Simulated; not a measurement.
Results of a calculation; reference values are marked as such.
Hg2+, 78 electrons, occupied as [Xe] 4f14 5d10.

Level of theory: Dirac Kohn-Sham, exchange-only B88, spin-unpolarised, spherical densities, point nucleus (a radial shooting solver on a logarithmic mesh with Libxc functionals).

Energy parts (eV):
| part | energy |
|---|---|
| total | -534916.42 |
| kinetic | 617557.28 |
| electron-nucleus | -1348593.19 |
| Hartree | 206185.99 |
| exchange | -10066.50 |

Orbitals (lengths in bohr, moments of r in powers of bohr; <r^-3> diverges for s and p1/2; r(90%) holds 90 % of the orbital's charge):
| orbital | occ. | eigenvalue (eV) | <r^2> | <r^-3> | r(90%) |
|---|---|---|---|---|---|
| 1s1/2 | 2 | -83074.28 | 0.0003806 | - | 0.0303 |
| 2s1/2 | 2 | -14725.82 | 0.005736 | - | 0.109 |
| 2p1/2 | 2 | -14127.40 | 0.004053 | - | 0.0950 |
| 2p3/2 | 4 | -12178.75 | 0.005239 | 21440 | 0.107 |
| 3s1/2 | 2 | -3507.497 | 0.03723 | - | 0.265 |
| 3p1/2 | 2 | -3238.471 | 0.03392 | - | 0.257 |
| 3p3/2 | 4 | -2806.850 | 0.04031 | 5011 | 0.279 |
| 3d3/2 | 4 | -2362.324 | 0.03086 | 876.6 | 0.252 |
| 3d5/2 | 6 | -2269.860 | 0.03259 | 723.2 | 0.258 |
| 4s1/2 | 2 | -784.8905 | 0.1799 | - | 0.573 |
| 4p1/2 | 2 | -669.6490 | 0.1833 | - | 0.583 |
| 4p3/2 | 4 | -565.3928 | 0.2155 | 1214 | 0.631 |
| 4d3/2 | 4 | -377.3004 | 0.2264 | 191.2 | 0.660 |
| 4d5/2 | 6 | -357.8715 | 0.2378 | 154.1 | 0.676 |
| 4f5/2 | 6 | -115.8133 | 0.2774 | 32.69 | 0.767 |
| 4f7/2 | 8 | -111.6205 | 0.2853 | 31.03 | 0.778 |
| 5s1/2 | 2 | -135.9037 | 0.9136 | - | 1.29 |
| 5p1/2 | 2 | -97.9090 | 1.068 | - | 1.41 |
| 5p3/2 | 4 | -79.6106 | 1.292 | 208.9 | 1.55 |
| 5d3/2 | 4 | -28.7596 | 2.357 | 19.45 | 2.18 |
| 5d5/2 | 6 | -26.8492 | 2.549 | 15.09 | 2.27 |

The highest occupied level is 5d5/2 at -26.849 eV. Summed over all electrons, <r^2> = 42.39 bohr^2, which gives a Langevin (diamagnetic) susceptibility term of -33.6 x 10^-6 cm^3/mol.

Timing: the calculation behind this needed 0.24 s on one thread (processor not recorded).
